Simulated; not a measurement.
C₇H₂₁N₄Nb⁻, that is Nb(NMe)(NMe2)3 with one electron more. Total charge -1; doublet. Geometry PBE-D4/def2-SVP; atoms count from 1.

Cartesian coordinates in Å:
```
Nb 0.424 -0.102 -0.060
N 1.946 -0.271 -1.050
C 2.855 -0.498 -2.114
H 2.545 -1.328 -2.808
H 3.011 0.402 -2.766
H 3.879 -0.782 -1.752
N 0.903 -0.630 1.872
C 2.207 -0.915 2.409
C -0.092 -0.473 2.901
H 2.585 -0.099 3.088
H 2.940 -1.032 1.587
H 2.219 -1.856 3.025
H -1.093 -0.272 2.459
H -0.200 -1.393 3.539
H 0.133 0.374 3.610
N -1.369 -1.091 -0.526
C -1.405 -2.430 -1.054
C -2.699 -0.606 -0.252
H -1.897 -3.166 -0.355
H -0.375 -2.799 -1.249
H -1.980 -2.506 -2.021
H -2.657 0.431 0.141
H -3.366 -0.593 -1.161
H -3.242 -1.239 0.505
N -0.474 1.743 -0.509
C 0.065 2.974 0.008
C -1.219 1.982 -1.721
H 0.737 3.511 -0.724
H 0.667 2.781 0.921
H -0.737 3.716 0.283
H -1.607 1.030 -2.136
H -2.101 2.666 -1.566
H -0.601 2.471 -2.526
```

In the def2 sets Nb takes a core potential; there is no spin–orbit coupling. Single mean-field runs in def2-TZVP are fitted with def2-universal-jkfit. The highest occupied level of the relaxed charge -1 doublet lies above zero (up to 0.48 eV). By energy differences it is unbound by 0.26 eV (each at its own geometry, against the charge 0 singlet, at PBE0-D4/def2-TZVP) and held by the finite basis.

**Question.** Estimate the Mulliken populations of the heavy atoms from the PBE0/def2-TZVP orbitals of the program.

**Answer.** 
```
atom  charge (e)  spin (α − β)  d electrons
 Nb1        1.02          1.10         3.09
  N2       -0.68         -0.05            –
  C3       -0.25          0.00            –
  N7       -0.49         -0.02            –
  C8       -0.26          0.00            –
  C9       -0.25         -0.01            –
 N16       -0.47         -0.02            –
 C17       -0.23         -0.01            –
 C18       -0.27          0.01            –
 N25       -0.46         -0.02            –
 C26       -0.22         -0.02            –
 C27       -0.25          0.01            –
```
Mulliken values depend strongly on the basis.

**Question.** Where does the spin sit?

**Answer.** Summed by element: Nb 1.10, N -0.10, C -0.04, H 0.04, of 1 unpaired in all. Largest on single atoms: Nb1 1.10, N2 -0.05, N25 -0.02.

**Question.** And the Mayer bond orders between heavy atoms (over 0.3)?

**Answer.** Nb1–N2 1.83 (1.82 Å); Nb1–N7 0.81 (2.06 Å); Nb1–N16 0.82 (2.10 Å); Nb1–N25 0.82 (2.10 Å); N2–C3 1.04 (1.42 Å); N7–C8 1.03 (1.44 Å); N7–C9 1.01 (1.44 Å); N16–C17 1.03 (1.44 Å); N16–C18 1.01 (1.44 Å); N25–C26 1.03 (1.44 Å); N25–C27 1.01 (1.44 Å).
